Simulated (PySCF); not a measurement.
Positional isomers: silole formyl+trifluoromethyl. All species are isolated molecules in the gas phase. One relaxed conformer stands for each flexible species; it need not be the lowest. Strings in code marks are SMILES. All members: neutral, multiplicity 1. Level: B3LYP-D3(BJ)/def2-TZVP // B3LYP-D3(BJ)/def2-SVP (PySCF). B3LYP has the VWN-RPA correlation part, as in Gaussian. Delta-SCF ions had no search for a lower state.  The removal energy is E(N − 1 electrons) − E(N electrons) at the parent's geometry; ε(HOMO) is measured against the vacuum level.

```
species                                                 −ε(HOMO) (eV)  vertical ionisation energy (Delta-SCF) (eV)
------------------------------------------------------  -------------  -------------------------------------------
`O=C[Si@@H]1C=CC=C1C(F)(F)F` (O–C–Si–C torsion 113°)             7.03                                     withheld
`O=C[Si@@H]1C=CC(C(F)(F)F)=C1` (O–C–Si–C torsion 129°)           7.04                                         9.17
`O=CC1=CC=C[Si@@H]1C(F)(F)F` (O–C–C–Si torsion 1°)               7.44                                         9.40
`O=CC1=C(C(F)(F)F)C=C[SiH2]1` (O–C–C–Si torsion 0°)              7.53                                         9.50
`O=CC1=C(C(F)(F)F)[SiH2]C=C1` (O–C–C–C torsion 180°)             7.54                                         9.53
`O=CC1=C[SiH2]C(C(F)(F)F)=C1` (O–C–C–C torsion 180°)             7.66                                         9.63
```

Task: Fit vertical ionisation energy (Delta-SCF) = a + b·x to the 5 complete rows by least squares, with x = −ε(HOMO) in eV. Give a, b and the rms residual, and predict the withheld value.

Result: Means of the 5 rows: x̄ = 7.442, ȳ = 9.446 eV. Σ(x − x̄)² = 0.22648 and Σ(x − x̄)(y − ȳ) = 0.16414, so b = 0.725 and a = ȳ − b·x̄ = 4.051 eV. The rms residual is 0.025 eV. At x = 7.03 the line gives 9.15 eV, outside the range of the fitted rows. The run for `O=C[Si@@H]1C=CC=C1C(F)(F)F` (O–C–Si–C torsion 113°) gave 9.14 eV, so the line is off by 0.01 eV, within twice the rms residual.

Codes: PySCF.
